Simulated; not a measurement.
The same molecule with X = Cl, Br, I. PBE0-D4/def2-TZVP geometries, multiplicity 1.

Elements past krypton have def2 core potentials. Outer-core shells of Br, I, Sn are correlated without core-valence functions. Scalar relativity is left out up to krypton. Spin–orbit coupling is left out.

| X | molecule | vertical ionisation energy (CCSD(T)/def2-TZVPP) / eV | mean X–Sn bond length / Å | HOMO–LUMO gap (PBE0/def2-TZVPP) / eV | HOMO–LUMO gap (B3LYP/def2-TZVPP) / eV | HOMO energy (PBE0/def2-TZVPP) / eV |
| --- | --- | --- | --- | --- | --- | --- |
| Cl | `[CH3][Sn]([CH3])([CH3])[Cl]` | 10.04 | 2.359 | 8.09 | 7.51 | -7.89 |
| Br | `[CH3][Sn]([CH3])([CH3])[Br]` | 9.77 | 2.510 | 7.57 | 7.01 | -7.61 |

Give the row for X = I, `[CH3][Sn]([CH3])([CH3])[I]`. (Estimate.)

The program gave:
```csv
X,molecule,vertical ionisation energy (CCSD(T)/def2-TZVPP) / eV,mean X–Sn bond length / Å,HOMO–LUMO gap (PBE0/def2-TZVPP) / eV,HOMO–LUMO gap (B3LYP/def2-TZVPP) / eV,HOMO energy (PBE0/def2-TZVPP) / eV
I,`[CH3][Sn]([CH3])([CH3])[I]`,9.12,2.712,6.65,6.13,-7.10
```

From Cl to I the vertical ionisation energy (CCSD(T)/def2-TZVPP) falls at each step, by 0.92 eV in all; the mean X–Sn bond length rises at each step, by 0.353 Å in all; the HOMO–LUMO gap (PBE0/def2-TZVPP) falls at each step, by 1.44 eV in all; the HOMO–LUMO gap (B3LYP/def2-TZVPP) falls at each step, by 1.38 eV in all; the HOMO energy (PBE0/def2-TZVPP) rises at each step, by 0.79 eV in all. Bonds lengthen as the atom grows down the group.

B3LYP here is the variant with VWN-RPA as its local correlation; programs differ in this.

Positive LUMOs are unbound, so they and the gaps depend on the basis.

Wall-clock times of runs on species here (14 atoms): PBE0-D4/def2-TZVPP single point (3 runs), 6.5 to 14 s each; CCSD(T)/def2-TZVPP single point (3 runs), 13 to 20 s each; PBE0-D4/def2-TZVP relaxation (3 runs), 12 to 26 s each; PBE0-D4/def2-TZVP vibrational analysis (3 runs), 2.7 to 4.2 min each. They ran on one NVIDIA H100 GPU, with 2 threads of AMD EPYC 7R13. The hosts and some GPUs were shared with other jobs. The program was a development build.
